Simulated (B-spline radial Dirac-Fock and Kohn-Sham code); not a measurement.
# Core and valence levels of At³³⁺

System: astatine as At³³⁺, configuration 1s2 2s2 2p6 3s2 3p6 3d10 4s2 4p6 4d10 4f6; nuclear rms radius 5.5391 fm (A = 210).

Calculated with a B-spline atomic structure program, using Dirac-Fock energy differences between relaxed states, corrected for Breit and QED terms. No correlation. Energies are counted from the vacuum level.

All terms are in eV, carry their sign (relaxation lowers the binding energy) and add up to the binding energy; ⟨r⟩ is the mean radius of the orbital in the initial state.

| subshell | −ε (Koopmans) | relaxation | Breit | self-energy | vacuum polarisation | binding energy | ⟨r⟩ (bohr) |
| --- | --- | --- | --- | --- | --- | --- | --- |
| K (1s) | 97577.0 | -76.39 | -365.38 | -249.58 | 55.88 | 96941.5 | 0.015 |
| L1 (2s) | 18818.1 | -37.74 | -44.07 | -38.77 | 8.26 | 18705.7 | 0.064 |
| L2 (2p1/2) | 18112.3 | -42.90 | -72.57 | -2.06 | 0.70 | 17995.5 | 0.052 |
| L3 (2p3/2) | 15508.5 | -38.29 | -41.31 | -3.38 | -0.26 | 15425.3 | 0.061 |
| M1 (3s) | 5551.5 | -14.46 | -8.85 | -9.15 | 1.92 | 5520.9 | 0.165 |
| M2 (3p1/2) | 5234.8 | -15.64 | -14.71 | -0.72 | 0.18 | 5203.9 | 0.155 |
| M3 (3p3/2) | 4636.4 | -13.63 | -7.96 | -0.90 | -0.07 | 4613.9 | 0.172 |
| M4 (3d3/2) | 4128.9 | -16.41 | -6.66 | 0.59 | -0.08 | 4106.4 | 0.149 |
| M5 (3d5/2) | 4004.3 | -15.68 | -4.48 | 0.26 | -0.08 | 3984.3 | 0.154 |
| N1 (4s) | 2157.1 | -2.86 | -2.42 | -2.58 | 0.54 | 2149.8 | 0.350 |
| N2 (4p1/2) | 2015.6 | -2.98 | -3.91 | -0.19 | 0.05 | 2008.6 | 0.349 |
| N3 (4p3/2) | 1848.4 | -2.41 | -2.03 | -0.25 | -0.02 | 1843.7 | 0.376 |
| N4 (4d3/2) | 1618.3 | -2.64 | -1.53 | 0.15 | -0.02 | 1614.3 | 0.371 |
| N5 (4d5/2) | 1585.3 | -2.44 | -0.96 | 0.06 | -0.02 | 1581.9 | 0.379 |
| N6,7 (4f) | 1304.2 | -2.88 | -0.15 | 0.11 | -0.01 | 1301.3 | 0.360 |

For the deepest level, K (1s), the Breit terms make up -0.377 % of the binding energy, QED -0.200 % and orbital relaxation -0.079 %.

Spin-orbit splittings: 2p 2570.2 eV, 3p 590.1 eV, 3d 122.1 eV, 4p 164.9 eV, 4d 32.35 eV.

Going to the tabulated ground configuration of the next ion removes an electron from N6,7 (4f), computed at 1301.3 eV. NIST lists 1320 ± 70 eV as the ionisation energy of this species (theoretical), +18.75 eV from the computed value, within the stated uncertainty.
